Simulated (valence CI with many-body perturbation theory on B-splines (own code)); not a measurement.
# Energy levels of Rg XXX

Calculated by relativistic CI+MBPT: four valence electrons over a frozen Dirac-Fock core [Xe] 4f14 5d10, a basis of 7 s, 7 p, 7 d, 7 f, 4 g, 2 h functions for each j, with the one-electron correlation potential Σ1, the two-electron term Σ2, the three-electron term Σ3, Breit, model QED; selected CI, second order for the rest, scaled by the run's own slope (own B-spline code, finite nucleus).

The last digits are not significant, and no measured levels were compared; by estimate large intervals hold to a few tenths of a per cent, small ones and those within an open d or f shell to about a per cent. The start configuration was taken from a lighter ion of the sequence.

Levels 181 to 197 of 197, with energies above the lowest level, (5f5/2^4) J=4. "Leading %" is the weight of the configuration and term that name the level; weights of strongly mixed levels are sums over their largest components and can fall short. In the jj column 3d3/2^4 stands for four electrons in 3d with j = 3/2. Lifetimes count E1, E2, E3, M1 and M2 decay at the calculated energies, and are blank where another channel may lead or the interval is too uncertain; long ones can be off by a factor of two.

```
No.  Configuration  Term  J  E (cm⁻¹)  Leading %  Lifetime      g               Leading jj
181            5f⁴    ¹D  2    274350         30   9.92 μs  1.089           5f7/2^4 (91 %)
182            5f⁴    ¹H  5    274420         37   4.55 μs  1.065           5f7/2^4 (71 %)
183          5f³6s   ³F°  2    275370         39   1.65 μs  0.912  5f5/2 5f7/2^2 6s (64 %)
184          5f³6s   ³G°  5    278100         37   1.93 μs  1.067        5f7/2^3 6s (94 %)
185            5f⁴    ¹G  4    279610         60   1.93 μs  1.042     5f5/2 5f7/2^3 (45 %)
186            5f⁴    ³F  3    286080         71   4.89 μs  1.086     5f5/2 5f7/2^3 (96 %)
187         5f²6s²    ³P  2    289080         35   1.24 μs  1.170      5f7/2^2 6s^2 (74 %)
188            5f⁴    ¹I  6    292150         63   7.32 μs  1.023     5f5/2 5f7/2^3 (86 %)
189            5f⁴    ³H  5    297260         61   2.25 μs  1.027     5f5/2 5f7/2^3 (87 %)
190            5f⁴    ³P  1    297710         85   1.11 μs  1.413     5f5/2 5f7/2^3 (92 %)
191            5f⁴    ¹D  2    306620         47   1.75 μs  1.191     5f5/2 5f7/2^3 (38 %)
192          5f³6s   ³F°  2    309160         67    979 ns  0.805        5f7/2^3 6s (66 %)
193            5f⁴    ³H  6    310330         53   2.35 μs  1.118           5f7/2^4 (76 %)
194          5f³6s   ³F°  3    310650         52    758 ns  1.097        5f7/2^3 6s (55 %)
195            5f⁴    ³F  4    311500         47   2.30 μs  1.151           5f7/2^4 (76 %)
196            5f⁴    ¹S  0    311990         59    795 ns          5f5/2^2 5f7/2^2 (50 %)
197          5f³6s   ³F°  4    317170         64   1.10 μs  1.208        5f7/2^3 6s (86 %)
```

Timing: the run behind this took 3.7 min on one thread of Intel Xeon at 2.3 GHz. The host was shared with other jobs, which can slow a run.
